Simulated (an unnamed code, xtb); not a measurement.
Two conformers of C3H7BGaN

We compare X, `B[CH2][GaH][CH2]C#N`, a singlet, with Y, `B[CH2][GaH][CH2]C#N`, a singlet. Both are isolated molecules in the gas phase, relaxed with B3LYP/def2-SVP.

X (Å):

```xyz
13

C     0.9512   -0.1585   -1.0294
C     0.3119    2.3217    1.3026
C    -0.9823    2.9284    1.5480
B    -0.3405   -0.9633   -0.8714
Ga    0.4218    1.7416   -0.6302
N    -2.0372    3.3954    1.6839
H    -0.6846   -1.3719    0.2143
H    -1.0805   -1.1407   -1.8113
H     1.3711   -0.1059   -2.0455
H     1.7215   -0.3514   -0.2637
H     0.1820    2.8010   -1.7615
H     0.4672    1.4622    1.9727
H     1.1118    3.0571    1.4937
```

Y (Å):

```xyz
13

C     0.9700    0.0168   -0.2928
C    -0.9544   -1.9930    1.7447
C     0.0083   -2.3155    2.7807
B    -0.1481    0.8839   -0.8695
Ga    0.0940   -1.7656    0.0298
N     0.8394   -2.5656    3.5536
H    -0.3364    0.9468   -2.0631
H    -0.9246    1.4580   -0.1389
H     1.3045    0.2850    0.7237
H     1.8092   -0.2171   -0.9649
H     0.2862   -2.9905   -0.9322
H    -1.4837   -1.0602    1.9944
H    -1.6899   -2.8057    1.6418
```

Question: Estimate which is lower in electronic energy at CCSD(T)/def2-SVP + ΔMP2/def2-TZVPP, and by roughly how much.

Answer: Too close to call at this level: CCSD(T)/def2-SVP + ΔMP2/def2-TZVPP gives E(Y) − E(X) = −0.46 kcal/mol.

The same difference at several levels:

```
                             level        geometry  E(Y) − E(X) (kcal/mol)  departure from the last row (kcal/mol)  job, with rough time for the two
                    B3LYP/def2-SVP  B3LYP/def2-SVP                     −0.36                                   +0.10             optimisation, 3.7 min
                       HF/def2-SVP  B3LYP/def2-SVP                     −0.14                                   +0.32           part of the CCSD(T) run
                      MP2/def2-SVP  B3LYP/def2-SVP                     −0.37                                   +0.09           part of the CCSD(T) run
                  CCSD(T)/def2-SVP  B3LYP/def2-SVP                     −0.30                                   +0.16                      single point
CCSD(T)/def2-SVP + ΔMP2/def2-TZVPP  B3LYP/def2-SVP                     −0.46                                                     single point, 1.7 min
```

The largest departure from CCSD(T)/def2-SVP + ΔMP2/def2-TZVPP is that of HF/def2-SVP, 0.32 kcal/mol. Levels run at GFN2-xTB geometries aren't shown. The last row adds to CCSD(T) the change of the MP2 difference between the two basis sets, here −0.16 kcal/mol.

With thermal terms from frequencies at re-optimised GFN2-xTB minima (ideal gas, soft modes damped towards free rotors, one conformer each, 298.15 K, 1 atm): on the last row, ΔE + ΔZPE = −0.65, ΔH = −0.63, ΔG = −0.75 kcal/mol.

The correlated steps freeze 14 core orbitals; the filled d shell of Ga is correlated, in a basis made for valence electrons. Programs: unnamed code, xtb 6.7.1; the last row on 2 threads of Intel(R) Xeon(R) Processor @ 2.70GHz on a shared host.

Wall times with 13 atoms in the input: unnamed code (10 runs), 0.53 s to 2.9 min each. They ran on 2 threads of Intel Xeon at 2.7 GHz. Each time covers all that its run computed. The machines were shared with other jobs. The unnamed code was a development build.
